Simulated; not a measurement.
At55+, configuration [Ar] 3d10 4s2. All-electron calculation, scalar-relativistic Kohn-Sham, PBE, spin-polarised, spherical densities, point nucleus. Program: a radial shooting solver on a logarithmic mesh with Libxc functionals. Some entries of the table are withheld. Estimate them.

orbital,occ.,eigenvalue (eV),<1/r> (bohr^-1),<r^2> (bohr^2)
1s,2,-99128.25,(1),(2)
2s,2,-20519.43,25.30,(3)
2p,6,-17920.21,21.91,0.004211
3s,2,(4),9.549,0.03029
3p,6,-6465.069,8.584,0.03128
3d,10,-5775.061,8.031,(5)
4s,2,-3560.810,4.724,0.1157
4p,0,-3277.824,4.350,0.1241
5s,0,-2123.881,2.826,(6)

Answer. 
(1) 1s <1/r> (bohr^-1): 107.4
(2) 1s <r^2> (bohr^2): 0.0003247
(3) 2s <r^2> (bohr^2): 0.004884
(4) 3s eigenvalue (eV): -7209.399
(5) 3d <r^2> (bohr^2): 0.02551
(6) 5s <r^2> (bohr^2): 0.3175

Timing: the run behind this needed 0.21 s on one thread (processor not recorded).
